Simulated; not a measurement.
Cm2+, configuration [Hg] 5f8 6p5.75 6f0.25 (fractional occupations, a model configuration). Method: scalar-relativistic Kohn-Sham, LDA (Slater exchange, Perdew-Wang correlation), spin-unpolarised, spherical densities, point nucleus; computed with a radial shooting solver on a logarithmic mesh with Libxc functionals.

Local quantities along the radius. ELF = 1/(1 + alpha^2) is the electron localisation function; alpha = (tau - tau_W)/tau_unif compares the Pauli kinetic energy density with that of the uniform gas; 4 pi r^2 rho is in e/bohr. tau is taken from the large components.

r (bohr)	ELF	alpha	4 pi r^2 rho
0.0006198	1.000	0.01616	15.29
0.0008673	1.000	0.01865	23.51
0.001223	1.000	0.02246	35.78
0.001712	0.999	0.02832	52.45
0.002396	0.999	0.03820	73.96
0.003352	0.997	0.05636	98.87
0.004729	0.991	0.09478	123.3
0.006617	0.968	0.1825	138.6
0.00926	0.857	0.4081	138.8
0.01296	0.534	0.9347	127.2
0.01828	0.335	1.409	124.8
0.02558	0.522	0.9569	152.8
0.03579	0.739	0.5940	188.2
0.05008	0.622	0.7802	177.9
0.07065	0.350	1.363	151.4
0.09886	0.611	0.7972	179.2
0.1383	0.635	0.7588	164.3
0.1936	0.316	1.472	116.3
0.2731	0.684	0.6796	136.1
0.3821	0.542	0.9188	86.84
0.5347	0.362	1.327	46.84
0.7482	0.631	0.7653	39.37
1.055	0.416	1.185	21.33
1.477	0.512	0.9766	11.77
2.067	0.447	1.113	4.575
2.892	0.085	3.291	0.8318
4.079	0.001	33.55	0.08052
5.708	0.001	31.27	0.04476
7.988	0.001	26.90	0.03417
11.18	0.000	56.84	0.007924
15.77	0.000	404.7	0.0002957

On this mesh the ELF has minima near r = 0.018, 0.071, 0.19, 0.45, 1.1 bohr, which separate the shells, and maxima near 0.036 (0.74), 0.12 (0.70), 0.32 (0.70), 0.75 (0.63), 1.7 (0.53).

Self-consistent cycle (total energy in hartree, residual of the potential): 1: -31191.31484, 2e+01; 2: -31208.27581, 1e+01; 3: -31210.00211, 1e+00; 4: -31209.31279, 9e-01; 5: -31209.46592, 3e-01; 6: -31209.49298, 7e-02; 7: -31209.49529, 2e-03; 8: -31209.49537, 5e-03; 9: -31209.49541, 7e-04; 10: -31209.49541, 4e-04; 11: -31209.49541, 3e-05; 12: -31209.49541, 1e-05; 13: -31209.49541, 4e-07; 14: -31209.49541, 9e-09.

The run behind this needed 0.27 s (wall time) on one thread (processor not recorded).
